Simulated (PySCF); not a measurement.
**[OsO3(CH3)]+ at several levels of theory**

Computed with PySCF 2.14.0 (density fitting, no spin-orbit coupling) at the geometry relaxed with r2SCAN:

```xyz
8
[OsO3(CH3)]+ (singlet)
Os    0.0000    0.0044   -0.2698
O     1.4042    0.2181   -1.1774
O     0.0000    0.9027    1.1568
O    -1.4042    0.2181   -1.1774
C     0.0000   -1.9423    0.2987
H     0.0000   -2.5510   -0.6250
H     0.9157   -2.1076    0.8970
H    -0.9157   -2.1076    0.8970
```

| level | basis | state | HOMO (eV) | gap (eV) | charge on Os1 (e) | dipole about the centre of mass (D) | largest force component (eV/Å) |
| --- | --- | --- | --- | --- | --- | --- | --- |
| r2SCAN | Os def2-SVP with ECP60, O def2-SVP, C def2-SVP, H def2-SVP | singlet | -15.55 | 3.83 | 1.30 | 4.27 | 0.02 |
| revPBE | the same | singlet | -15.01 | 3.52 | 1.18 | 4.07 | 0.79 |
| BLYP | the same | singlet | -14.91 | 3.49 | 1.15 | 4.09 | 1.19 |
| TPSSh | the same | singlet | -15.88 | 4.55 | 1.29 | 4.21 | 0.39 |
| r2SCAN | Os def2-TZVP with ECP60, O def2-TZVP, C def2-TZVP, H def2-TZVP | singlet | -15.34 | 3.82 | 1.58 | 4.14 | 0.32 |
| r2SCAN | Os x2c-SVPall, O x2c-SVPall, C x2c-SVPall, H x2c-SVPall | singlet | -15.64 | 3.68 | 0.94 | 4.27 | 0.62 |

Charges are Mulliken's, which hang on the basis. The relaxation used the grid (50, 194), these runs (75, 302) or, all-electron (x2c bases, spin-free X2C Hamiltonian), (99, 590).

(1) What does B3LYP with Os def2-SVP with ECP60, O def2-SVP, C def2-SVP, H def2-SVP give here?

No frequency check is given that shows the relaxed geometry to be a minimum.

## Answers

(1) state singlet, HOMO (eV) -16.47, gap (eV) 5.32, charge on Os1 (e) 1.26, dipole about the centre of mass (D) 4.26, largest force component (eV/Å) 0.76. Time: 4.6 s on 2 threads of Arm Neoverse V2 (shared host), from an already converged density.
